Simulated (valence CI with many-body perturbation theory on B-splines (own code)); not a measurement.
## Run record, Th LX

Calculated by relativistic CI+MBPT: three valence electrons over a frozen Dirac-Fock core [Ar] 3d10, radial functions for each j: 11 s, 11 p, 10 d, 8 f, 5 g, 2 h, with the one-electron correlation potential Σ1 (screened to all orders), the two-electron term Σ2, the three-electron term Σ3, Breit, model QED; selected single and double excitations, second order for the rest, scaled by the run's own slope (own B-spline code, finite nucleus).

Command, and the settings that its task file holds:

```sh
python run_cv.py task.json out
```

```
atom Th  Z=90  mass_number=232  rms_radius_fm=5.7848
core [Ar] 3d10
valence 4s2 4p1
avg = 1
basis = M
breit = 1
cap = 32000
capref = 2000
cscale = 1
de = 0.0
dress = 0
eps = 2e-08
extrap = 1
h = 0.27
hh = 1
l2 = 3
lcore = 6
maxit = 60
n2 = 5
natural = 1
nlev = 150
nno = [5, 5, 5, 4, 2, 1]
nroot = 36
nsp = [6, 6, 5, 4, 3, 1]
pt2 = 1
qed = 1
rpa = 1
s1 = 1
s2 = 1
s3 = 1
screen = 1
tol = 2e-05
whole = 1
```

Q: Roughly how long does this run take on one core of AMD EPYC 7R43 64-Core Processor (Zen 3), and how much memory?

A: 110 s on 1 thread of AMD EPYC 7R43 64-Core Processor (Zen 3), with other jobs on the host, peak memory 0.83 GiB.

Log. The first blocks belong to the next ion, which gives the ionisation energy. Fields: 2J, parity (1 odd), roots, reference size, generating configurations, candidates as configurations/state functions, variational space P, stored matrix elements, Davidson steps; e2 is the range of second-order energies in hartree. The first line gives the box (bohr), its intervals, the orbitals and the steps of their self-consistent field. Window is the range of levels sought, series limit the energy at which the first omitted orbital would enter, core excitation an estimate of the first excitation out of the core, left out the lowest levels not solved, and shifts from estimates the range by which levels moved from their first estimate, all in cm⁻¹.

```
rmax 3.9 intervals 57 orbitals 83 references ['4s2 4p', '4s 4p2', '4s2 4d', '4s2 4f', '4p3'] scf 2 t 1.8
2J=0 par=0 roots 2 ref 18 generators 2 cand 398/398 P 395/395 nnz 0 it 0
2J=0 par=0 roots 2 ref 18 generators 4 cand 21/21 P 412/412 nnz 0 it 0
   second order: generators 6 cand 4/4 e2 -0.00000 -0.00000
reference levels 1233, estimated 452, window 11476200 1/cm; series limit 24384120, core excitation 21313885
2J=1 par=1 roots 14 ref 79 generators 18 cand 6624/10572 P 4386/6400 nnz 4.6e+06 it 5
2J=1 par=1 roots 14 ref 79 generators 25 cand 4048/6750 P 6914/10669 nnz 1.2e+07 it 5
   second order: generators 35 cand 4259/6764 e2 -0.00002 -0.00000
2J=1 par=0 roots 13 ref 79 generators 21 cand 8149/12631 P 4311/6400 nnz 4.8e+06 it 6
2J=1 par=0 roots 13 ref 79 generators 30 cand 6704/10526 P 6195/9499 nnz 1e+07 it 6
   second order: generators 33 cand 5900/9218 e2 -0.00002 -0.00000
2J=3 par=1 roots 25 ref 131 generators 24 cand 8527/19738 P 3286/6399 nnz 5e+06 it 5
2J=3 par=1 roots 25 ref 131 generators 32 cand 6960/16760 P 8708/19534 nnz 3.9e+07 it 7
   second order: generators 45 cand 5282/12847 e2 -0.00001 -0.00000
2J=3 par=0 roots 21 ref 133 generators 24 cand 8350/19213 P 3126/6400 nnz 5.4e+06 it 5
2J=3 par=0 roots 21 ref 133 generators 29 cand 7070/16726 P 7510/16637 nnz 3e+07 it 7
   second order: generators 37 cand 5179/12752 e2 -0.00003 -0.00000
2J=5 par=0 roots 23 ref 148 generators 20 cand 9076/24104 P 2819/6399 nnz 5.5e+06 it 5
2J=5 par=0 roots 23 ref 148 generators 30 cand 7947/21840 P 8155/20725 nnz 4.5e+07 it 5
   second order: generators 36 cand 5406/16106 e2 -0.00002 -0.00000
2J=5 par=1 roots 26 ref 139 generators 22 cand 9251/24692 P 2943/6400 nnz 5.1e+06 it 6
2J=5 par=1 roots 26 ref 139 generators 31 cand 7834/21790 P 8982/23260 nnz 5.6e+07 it 9
   second order: generators 47 cand 4544/13543 e2 -0.00002 -0.00000
2J=7 par=1 roots 22 ref 118 generators 19 cand 9139/25391 P 2852/6400 nnz 5.1e+06 it 5
2J=7 par=1 roots 22 ref 118 generators 27 cand 7490/21764 P 8428/22682 nnz 5.5e+07 it 6
   second order: generators 40 cand 4764/15442 e2 -0.00002 -0.00000
2J=7 par=0 roots 16 ref 121 generators 15 cand 8978/24796 P 2822/6398 nnz 5.3e+06 it 4
2J=7 par=0 roots 16 ref 121 generators 22 cand 8948/26916 P 7472/19690 nnz 4.2e+07 it 5
   second order: generators 27 cand 5722/18375 e2 -0.00002 -0.00001
2J=9 par=0 roots 9 ref 83 generators 11 cand 8016/21655 P 3136/6397 nnz 5.5e+06 it 5
...
2J=11 par=0 roots 2 ref 40 generators 7 cand 4872/13364 P 3500/7483 nnz 7.1e+06 it 4
   second order: generators 12 cand 5342/15772 e2 -0.00003 -0.00002
2J=11 par=1 roots 6 ref 41 generators 7 cand 6093/15775 P 3037/6400 nnz 5.9e+06 it 4
2J=11 par=1 roots 6 ref 41 generators 16 cand 5826/16919 P 5015/11970 nnz 1.9e+07 it 4
   second order: generators 22 cand 5154/15376 e2 -0.00002 -0.00001
2J=13 par=1 roots 2 ref 14 generators 4 cand 3525/8459 P 1910/3840 nnz 2.5e+06 it 4
2J=13 par=1 roots 2 ref 14 generators 6 cand 3557/8428 P 2812/6087 nnz 6.1e+06 it 4
   second order: generators 13 cand 5115/13424 e2 -0.00002 -0.00001
left out: unestimated 16633679, estimated 12481200, shifts from estimates -4 to 27
operators 4.3
```

The Davidson iterations converged.

No measured spectrum was set against this ion. As an estimate, large intervals hold to a few tenths of a per cent, small ones and those within an open d or f shell to about a per cent.

- Valence energy: -462.1385 hartree
- Ionisation energy: 4026.7 eV (NIST: 4025 ± 7 eV (theoretical))
- Reference configurations for the orbitals: 4s2 4p, 4s 4p2, 4s2 4d, 4s2 4f, 4p3
- Radial orbitals: 83
- Box radius: 3.866 bohr
- Largest variational space: 23260
- Lowest levels: (4s^2 4p1/2) J=1/2 0.00, (4s 4p1/2^2) J=1/2 141.31, (4s^2 4p3/2) J=3/2 280.47, (4s 4p1/2 4p3/2) J=3/2 [a] 402.99, (4s 4p1/2 4p3/2) J=5/2 414.60, (4s 4p1/2 4p3/2) J=3/2 [b] 430.10, (4s 4p1/2 4p3/2) J=1/2 432.53, (4s^2 4d3/2) J=3/2 501.06, (4s^2 4d5/2) J=5/2 556.69, (4p1/2^2 4p3/2) J=3/2 570.56, (4s 4p1/2 4d3/2) J=3/2 [a] 612.65, (4s 4p1/2 4d3/2) J=5/2 623.48, (4s 4p1/2 4d3/2) J=1/2 640.66, (4s 4p1/2 4d3/2) J=3/2 [b] 643.57 eV

Levels are named by their leading jj configuration (3d3/2^4 stands for four electrons in 3d with j = 3/2), which in mixed levels can hold well under half, so a name can repeat and another be missing. Letters in brackets count levels of one name in rising energy.
